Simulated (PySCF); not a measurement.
These are PySCF with PBE-D3(BJ)/def2-TZVP // PBE0-D3(BJ)/def2-TZVP values and carry that method's errors. Gas-phase values, no solvent. 

Reference species (SMILES): `CC(C)=[SiH2]` (neutral, multiplicity 1).

The dipole moment comes out as 0.33 D. The HOMO is -4.96 eV.

Changed species: `[SiH3]C1CC1`.

**Question.** What does the change do to the dipole moment and HOMO?

**Answer.** the dipole moment rises by 0.68 D, to 1.01 D; the HOMO falls by 2.09 eV, to -7.05 eV.
